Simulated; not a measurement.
Values are calculated unless marked as measured or tabulated.
Neutral calcium, 20 electrons, occupied as [Ar] 4s2.

Level of theory: scalar-relativistic Kohn-Sham, LDA (Slater exchange, VWN5 correlation), spin-polarised, spherical densities, point nucleus (a radial shooting solver on a logarithmic mesh with Libxc functionals).

Energy parts (hartree):
part                       energy
total                  -678.69847
kinetic                 682.87216
electron-nucleus      -1613.55810
Hartree                 286.29757
exchange-correlation    -34.31010

Orbitals (lengths in bohr, moments of r in powers of bohr; <r^-3> diverges for s and p1/2; r(90%) holds 90 % of the orbital's charge):
1s: occ. 2; eigenvalue (hartree) -144.7190; <r^2> 0.007978; r(90%) 0.138; <r^4> 0.0001639
2s: occ. 2; eigenvalue (hartree) -15.18199; <r^2> 0.1583; r(90%) 0.569; <r^4> 0.04447
2p: occ. 6; eigenvalue (hartree) -12.29584; <r^2> 0.1335; <r^-3> 186.6; r(90%) 0.542; <r^4> 0.03716
3s: occ. 2; eigenvalue (hartree) -1.72129; <r^2> 1.551; r(90%) 1.74; <r^4> 3.948
3p: occ. 6; eigenvalue (hartree) -1.02866; <r^2> 1.919; <r^-3> 19.86; r(90%) 1.97; <r^4> 6.596
4s: occ. 2; eigenvalue (hartree) -0.14195; <r^2> 18.15; r(90%) 5.97; <r^4> 539.6

The highest occupied level is 4s at -3.863 eV. For comparison, the ionisation energy in NIST's Atomic Spectra Database is 6.113 eV (measured). In exact Kohn-Sham theory the highest level is minus the ionisation energy, but local and semilocal functionals leave it too shallow, through self-interaction and a potential that decays too fast; potentials with the right tail come closer.

Cost: the run behind this took 0.08 s of wall time on one thread (processor not recorded).
